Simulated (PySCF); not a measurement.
## Where does N,N-dimethylaniline take a proton?

Molecule: N,N-dimethylaniline, `CN(C)c1ccccc1` (C8H11N). Coordinates in Å; atoms count from 1 in this order:
```
C    -1.9062    0.7973   -1.1923
N    -1.3003   -0.0650   -0.2156
C    -2.1260   -0.8805    0.6311
C     0.0602   -0.0162   -0.0081
C     0.6777   -0.7934    0.9972
C     2.0538   -0.7444    1.1916
C     2.8661    0.0725    0.4075
C     2.2663    0.8487   -0.5826
C     0.8920    0.8140   -0.7920
H    -2.9862    0.6082   -1.2247
H    -1.5076    0.6173   -2.2067
H    -1.7578    1.8698   -0.9634
H    -2.0958   -0.5646    1.6915
H    -1.8289   -1.9437    0.5942
H    -3.1676   -0.8183    0.2926
H     0.0791   -1.4428    1.6354
H     2.4966   -1.3605    1.9787
H     3.9455    0.1058    0.5668
H     2.8784    1.5013   -1.2106
H     0.4639    1.4384   -1.5755
```

These are calculated values, ωB97X-D3(BJ)/def2-TZVP in PySCF (grid level 2) at geometries from PBE0-D3(BJ)/def2-SVP. Zero-point and thermal terms (298.15 K, 1 bar) come from unscaled GFN2-xTB harmonic frequencies, with soft modes damped to free rotors in the entropy. These were taken at the GFN2-xTB minima.

```tsv
site	product	PA / eV	GB / eV	gas share	above best in acetonitrile / eV
N2 (aryl amine nitrogen)	C[NH+](C)c1ccccc1	9.92	9.57	> 99.9 %	0.000
C7 (aromatic carbon)	C[N+](C)=C1C=CCC=C1	9.63	9.30	< 0.1 %	0.585
C5 (aromatic carbon)	C[N+](C)=C1C=CC=CC1	9.51	9.18	< 0.1 %	0.648
C6 (aromatic carbon)	CN(C)C1=CC=CC[CH+]1	8.35	8.04	< 0.1 %	1.804
```

PA is −ΔH and GB is −ΔG of B + H⁺ → BH⁺ in the gas phase. Shares are Boltzmann weights among the listed products; an error of 10 kJ/mol changes a ratio about 56-fold. Sites whose products fell apart, merged with another or lost in a GFN2-xTB screen aren't listed. Values in solvent are IEF-PCM free energies relative to the most favourable product.

Of the listed sites N2 (aryl amine nitrogen) is favoured in the gas phase, 0.26 eV ahead of C7 in free energy.

In acetonitrile the product from N2 is solvated 2.23 eV more strongly than the parent (electrostatics only).

Measured values (NIST Chemistry WebBook, evaluated or the median of agreeing entries): proton affinity (−ΔH) 941 kJ/mol (computed 957, difference 16); gas-phase basicity (−ΔG) 909 kJ/mol (computed 923, difference 14). These are compared with the most favourable site that keeps the skeleton.

Differences come from unrounded values, so a last digit can differ from that of the printed terms.

Timing: the PySCF run behind this (20 atoms in its input) needed 15 min of wall time on one thread of Intel Xeon Platinum 8488C, with a peak memory of 1.8 GiB. The host was shared, so the time is rough.
